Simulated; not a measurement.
Reaction (ligand exchange at the In–Br bond): `[Cl][In]([Cl])[Br]` + CH₃SH → `C[S][In]([Cl])[Cl]` + HBr

Calculated with an electronic-structure code (gas phase, PBE0-D4/def2-TZVP geometries, no zero-point term in ΔE). CBS: MP2 limit from def2 TZ/QZ plus the TZ coupled-cluster correction, frozen cores. This one scheme is used for every species. Functionals use def2-TZVPP. Elements past krypton have def2 core potentials. For Br, In outer-core shells are correlated without core-valence functions, which leaves a few kJ/mol of doubt a bond. Scalar relativity is left out up to krypton. Each species was taken in one conformer, which may not be the lowest.

```json
{"species": "`[Cl][In]([Cl])[Br]`", "LDA (SPW92) energy (Eh)": "-3678.03435"}
{"species": "CH₃SH", "LDA (SPW92) energy (Eh)": "-436.95472"}
{"species": "`C[S][In]([Cl])[Cl]`", "LDA (SPW92) energy (Eh)": "-1543.79568"}
{"species": "HBr", "LDA (SPW92) energy (Eh)": "-2571.18312"}
```

**Question.** Work out ΔE.

**Answer.** ΔE = (-1543.79568) + (-2571.18312) − (-3678.03435) − (-436.95472) = 0.01027 Eh = +6.4 kcal/mol. CCSD(T)/CBS gives +8.9 kcal/mol.

**Question.** What do rigid-rotor, harmonic-oscillator terms from PBE0-D4/def2-TZVP frequencies (298.15 K, 1 bar) make of the CCSD(T)/CBS value? (An estimate is asked.)

**Answer.** Computed: ΔZPE = -1.2 kcal/mol, ΔH = +8.4 kcal/mol, ΔS = -4 J/(mol·K), ΔG = +8.7 kcal/mol. Modes under 50 cm⁻¹ make the entropy rough.

Largest T1 diagnostic among the species: 0.013.

In def2-TZVPP, CCSD(T) changes the Hartree–Fock value by −6.0 kcal/mol (the triples alone add −0.9 kcal/mol) and MP2 changes it by −6.4 kcal/mol. Leaving LDA and LC-ωPBE aside and taking each functional with its dispersion term where it has one, the values, not all of them listed here, spread over 3.2 kcal/mol, from revPBE-D4 to BHLYP-D4. LDA lies −1.8 kcal/mol from PBE without D4. From r2SCAN to r2SCAN0 (25 % exact exchange), in def2-TZVPP and without D4, ΔE moves by +1.0 kcal/mol.

Wall-clock times of runs on species here (2 to 8 atoms): LC-wPBE/def2-TZVPP single point (3 runs), 0.4 to 3.1 s each; revPBE-D4/def2-TZVPP single point (4 runs), 0.3 to 2.3 s each; PBE0-D4/def2-TZVPP single point (4 runs), 0.35 to 4.4 s each; BHLYP-D4/def2-TZVPP single point (4 runs), 0.4 to 4.4 s each; CCSD(T)/def2-TZVPP single point (4 runs), 0.89 s to 3.8 min each; PBE0-D4/def2-TZVP vibrational analysis (4 runs), 3.5 s to 2.8 min each. They ran on 2 to 4 threads of various AMD EPYC, Arm Neoverse and Intel Xeon processors (where recorded). Some hosts were shared, so the times are rough. The program was a development build.
